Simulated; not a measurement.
Relaxation of Cu(pzH)(SiH3) (C3H7CuN2Si) with RKS r2SCAN-D4/def2-SVP.

```sh
$ dft run in.yaml --threads 4 --pin off --events-out ev --progress --plain --max-ram 4787MiB
```

```yaml
crystal:
  periodic: [false, false, false]
  atoms:
    - {symbol: C, position_ang: [1.015580, 0.305930, 1.439070]}
    - {symbol: C, position_ang: [0.589260, 0.164310, 2.760890]}
    - {symbol: C, position_ang: [-0.725770, -0.231970, 2.675990]}
    - {symbol: Cu, position_ang: [0.054150, 0.030080, -1.316820]}
    - {symbol: N, position_ang: [0.022130, 0.015520, 0.606840]}
    - {symbol: N, position_ang: [-1.029130, -0.308910, 1.368680]}
    - {symbol: Si, position_ang: [0.068690, 0.031550, -3.621260]}
    - {symbol: H, position_ang: [1.978990, 0.601800, 1.073390]}
    - {symbol: H, position_ang: [1.165960, 0.329820, 3.645890]}
    - {symbol: H, position_ang: [-1.442760, -0.455840, 3.439100]}
    - {symbol: H, position_ang: [-1.909970, -0.569620, 0.950120]}
    - {symbol: H, position_ang: [1.328320, 0.373010, -4.336560]}
    - {symbol: H, position_ang: [-0.854960, 0.945190, -4.347310]}
    - {symbol: H, position_ang: [-0.260480, -1.230870, -4.338030]}
basis:
  gaussian: {orbitals: def2-SVP}
hamiltonian: {xc: r2scan, dispersion: d4}
scf: {lower_state_search: "off"}
output: {orbitals: {seedname: orbitals}}
relax: {f_tol: 0.02, max_steps: 100}
```

It took 41 s on 4 threads of Arm Neoverse N1 on a shared host.

Positions (Å) and forces (eV/Å) at steps 1, 2, 3, 4, 7, 8 of 8:

```xyz
14
step=1 energy=-58705.5507 eV
C     1.016    0.306    1.439   -0.180   -0.047    0.335
C     0.589    0.164    2.761    0.100    0.023    0.045
C    -0.726   -0.232    2.676   -0.007    0.006    0.144
Cu    0.054    0.030   -1.317   -0.021   -0.004   -0.459
N     0.022    0.016    0.607   -0.222   -0.057   -1.156
N    -1.029   -0.309    1.369    0.108    0.025    0.059
Si    0.069    0.032   -3.621   -0.010   -0.008    0.339
H     1.979    0.602    1.073    0.543    0.164   -0.341
H     1.166    0.330    3.646    0.333    0.092    0.620
H    -1.443   -0.456    3.439   -0.497   -0.154    0.450
H    -1.910   -0.570    0.950   -0.147   -0.044   -0.225
H     1.328    0.373   -4.337    0.509    0.138    0.069
H    -0.855    0.945   -4.347   -0.377    0.374    0.061
H    -0.260   -1.231   -4.338   -0.132   -0.509    0.061
14
step=2 energy=-58705.6559 eV
C     1.019    0.308    1.407    0.015   -0.005    0.195
C     0.593    0.165    2.739    0.092    0.040   -0.008
C    -0.729   -0.231    2.648   -0.037   -0.024    0.096
Cu    0.052    0.030   -1.359   -0.019   -0.007   -0.149
N     0.026    0.017    0.563   -0.032   -0.008   -0.375
N    -1.024   -0.308    1.332   -0.029   -0.002    0.115
Si    0.064    0.029   -3.625   -0.004    0.002    0.324
H     1.993    0.606    1.032    0.114    0.035   -0.128
H     1.173    0.331    3.639    0.059    0.018    0.145
H    -1.462   -0.460    3.414   -0.137   -0.043    0.070
H    -1.905   -0.570    0.904   -0.019   -0.003   -0.106
H     1.404    0.393   -4.225   -0.100   -0.027   -0.057
H    -0.919    1.003   -4.238    0.073   -0.073   -0.061
H    -0.285   -1.312   -4.231    0.024    0.098   -0.063
14
step=3 energy=-58705.6667 eV
C     1.023    0.308    1.414    0.031    0.019    0.124
C     0.594    0.167    2.747    0.058    0.004   -0.031
C    -0.730   -0.233    2.653   -0.020    0.009    0.047
Cu    0.052    0.029   -1.358   -0.014   -0.004   -0.056
N     0.030    0.017    0.564    0.027    0.006   -0.130
N    -1.022   -0.307    1.334   -0.041   -0.022    0.110
Si    0.061    0.029   -3.611   -0.007   -0.001    0.054
H     1.999    0.606    1.033   -0.007   -0.001   -0.048
H     1.172    0.333    3.653   -0.010   -0.005    0.014
H    -1.471   -0.464    3.417   -0.029   -0.007   -0.023
H    -1.901   -0.568    0.900    0.009    0.001   -0.057
H     1.386    0.389   -4.240   -0.013   -0.003   -0.001
H    -0.909    0.991   -4.255    0.010   -0.009   -0.001
H    -0.284   -1.297   -4.249    0.004    0.013   -0.002
14
step=4 energy=-58705.6677 eV
C     1.026    0.311    1.417    0.015   -0.020    0.059
C     0.595    0.165    2.749    0.004    0.031   -0.031
C    -0.732   -0.231    2.652    0.021   -0.021    0.008
Cu    0.054    0.029   -1.360   -0.010   -0.003    0.000
N     0.035    0.018    0.563    0.033    0.016   -0.018
N    -1.018   -0.307    1.331   -0.039    0.001    0.056
Si    0.058    0.028   -3.606   -0.005   -0.002   -0.016
H     2.002    0.609    1.034   -0.016   -0.006   -0.016
H     1.170    0.329    3.657   -0.013    0.000   -0.004
H    -1.477   -0.462    3.411   -0.003   -0.003   -0.021
H    -1.895   -0.569    0.892    0.014    0.007   -0.027
H     1.381    0.387   -4.239    0.001    0.000    0.002
H    -0.911    0.989   -4.254   -0.001    0.001    0.005
H    -0.286   -1.296   -4.248    0.000    0.000    0.004
14
step=7 energy=-58705.6688 eV
C     1.046    0.313    1.441   -0.005   -0.008   -0.007
C     0.585    0.167    2.762    0.003    0.009    0.016
C    -0.738   -0.232    2.637   -0.007   -0.011   -0.003
Cu    0.086    0.032   -1.360    0.000    0.001    0.014
N     0.073    0.023    0.565   -0.018   -0.004   -0.006
N    -0.998   -0.304    1.312    0.032    0.015   -0.022
Si    0.044    0.024   -3.607    0.001    0.001    0.007
H     2.028    0.612    1.076    0.002    0.000   -0.003
H     1.139    0.329    3.684    0.000    0.002   -0.001
H    -1.501   -0.465    3.378   -0.004   -0.002    0.003
H    -1.863   -0.563    0.847   -0.002   -0.001    0.003
H     1.354    0.381   -4.267   -0.003   -0.001   -0.001
H    -0.939    0.984   -4.234    0.001   -0.002    0.000
H    -0.315   -1.302   -4.236    0.000    0.001    0.000
14
step=8 energy=-58705.6688 eV
C     1.051    0.314    1.447    0.004   -0.004   -0.001
C     0.582    0.167    2.766   -0.001    0.005    0.004
C    -0.741   -0.232    2.632   -0.006   -0.007    0.001
Cu    0.097    0.034   -1.359   -0.004   -0.001    0.006
N     0.084    0.025    0.566   -0.011   -0.002   -0.007
N    -0.992   -0.303    1.305    0.016    0.008   -0.014
Si    0.039    0.022   -3.606    0.007    0.003    0.007
H     2.035    0.613    1.089    0.001    0.000    0.000
H     1.130    0.329    3.692    0.001    0.001   -0.001
H    -1.508   -0.466    3.368   -0.001   -0.001    0.000
H    -1.853   -0.561    0.834   -0.002   -0.001    0.006
H     1.345    0.380   -4.275   -0.004   -0.001   -0.003
H    -0.947    0.982   -4.228    0.001   -0.002    0.002
H    -0.323   -1.303   -4.231    0.000    0.001    0.001
```
